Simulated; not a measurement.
`[CH3][AlH][c]1ccccc1` + `[SiH3][TeH]` → `[CH3][AlH][Te][SiH3]` + benzene  (ligand exchange at the Al–C bond)

Program: an electronic-structure code. Geometries: PBE0-D4/def2-TZVP. ΔE: electronic, gas phase. CCSD(T)/CBS adds triple-zeta CCSD(T) − MP2 to the extrapolated MP2 energy (def2 sets, frozen cores). DFT in def2-TZVPP. B3LYP here is the variant with VWN-RPA as its local correlation; programs differ in this. def2 core potentials past Kr. For Te outer-core shells are correlated without core-valence functions, which leaves a few kJ/mol of doubt a bond. Each species was taken in one conformer, which may not be the lowest.

`[CH3][AlH][c]1ccccc1`:

Z-matrix (Å, degrees):
```
C
Al 1 1.952
H 1 1.092 2 112.8
H 1 1.096 2 111.0 3 -120.9
H 1 1.095 2 111.1 3 121.0
C 2 1.946 1 120.0 3 -179.1
H 2 1.592 1 122.6 3 0.9
C 6 1.400 2 121.0 1 -179.9
C 6 1.401 2 121.7 1 0.1
C 8 1.387 6 121.6 2 180.0
H 8 1.087 6 119.6 2 -0.0
C 9 1.387 6 121.6 2 -180.0
H 9 1.087 6 119.8 2 0.0
C 10 1.387 8 119.8 6 0.0
H 10 1.085 8 120.2 6 -180.0
H 12 1.085 9 120.2 6 180.0
H 14 1.084 10 120.0 8 180.0
```

`[SiH3][TeH]`:

Cartesian coordinates in Å:
```
Si -0.133 -0.191 -0.606
Te 0.088 -0.422 1.867
H 1.172 0.119 -1.241
H -0.618 -1.514 -1.072
H -1.115 0.862 -0.966
H 0.606 1.146 2.017
```

`[CH3][AlH][Te][SiH3]`:

```xyz
11

C    -0.403   -0.212   -1.707
Al    0.141    1.481   -0.914
Te    0.705    1.725    1.542
Si    0.274   -0.681    2.038
H    -1.421   -0.127   -2.103
H     0.245   -0.452   -2.557
H    -0.382   -1.058   -1.018
H     0.264    2.817   -1.759
H     1.174   -1.562    1.251
H     0.537   -0.882    3.485
H    -1.134   -1.048    1.741
```

`c1ccccc1`:

Z-matrix (Å, degrees):
```
C
C 1 1.387
C 1 1.388 2 120.0
H 1 1.084 2 120.0 3 -180.0
C 2 1.387 1 120.0 3 -0.0
H 2 1.084 1 120.0 3 180.0
C 3 1.387 1 120.0 2 0.0
H 3 1.084 1 120.0 2 180.0
C 5 1.388 2 120.0 1 0.0
H 5 1.084 2 120.0 1 180.0
H 7 1.084 3 120.0 1 180.0
H 9 1.084 5 120.0 2 180.0
```

**Question.** Is it downhill or uphill in electronic energy at CCSD(T)/CBS, and by how much? (Best estimate.)

**Answer.** Computed: Downhill: ΔE = -30.5 kcal/mol.

**Question.** What do these levels give: PBE-D4, B3LYP-D4, B2PLYP, PBE, r2SCAN, HF/def2-TZVPP, MP2/def2-TZVPP, SCS-MP2/def2-TZVPP, CCSD/def2-TZVPP, HF/def2-QZVPP, HF/CBS(def2), CCSD/CBS(def2)? (An estimate is asked.)

**Answer.** The program gave: PBE-D4 -30.0, B3LYP-D4 -28.9, B2PLYP -29.4, PBE -30.0, r2SCAN -30.6, HF/def2-TZVPP -30.4, MP2/def2-TZVPP -30.9, SCS-MP2/def2-TZVPP -29.7, CCSD/def2-TZVPP -29.3, HF/def2-QZVPP -30.2, HF/CBS(def2) -30.2, CCSD/CBS(def2) -30.6 kcal/mol.

Largest T1 diagnostic among the species: 0.011.

From PBE to PBE0 (25 % exact exchange), in def2-TZVPP and without D4, ΔE moves by −0.9 kcal/mol.

Wall times of runs on species here (6 to 17 atoms): PBE0-D4/def2-TZVPP single point (4 runs), 1.9 to 5.5 s each on 2 to 4 threads, plus one NVIDIA H100 GPU for one of the runs; PBE-D4/def2-TZVPP single point (4 runs), 1.8 to 7 s each on 2 to 4 threads, plus one NVIDIA H100 GPU for one of the runs; B3LYP-D4/def2-TZVPP single point (4 runs), 2.8 to 8 s each on 2 to 4 threads, plus one NVIDIA H100 GPU for one of the runs; MP2/def2-QZVPP single point (4 runs), 6 to 40 s each on 2 to 4 threads, plus one NVIDIA H100 GPU for one of the runs; PBE0-D4/def2-TZVP vibrational analysis, 53 s on 2 threads; CCSD(T)/def2-TZVPP single point (4 runs), 13 s to 4.3 min each on 2 to 4 threads, plus one NVIDIA H100 GPU for one of the runs. The processor was Arm Neoverse V1 (where recorded). Some hosts and some GPUs were shared with other jobs. The program was a development build.
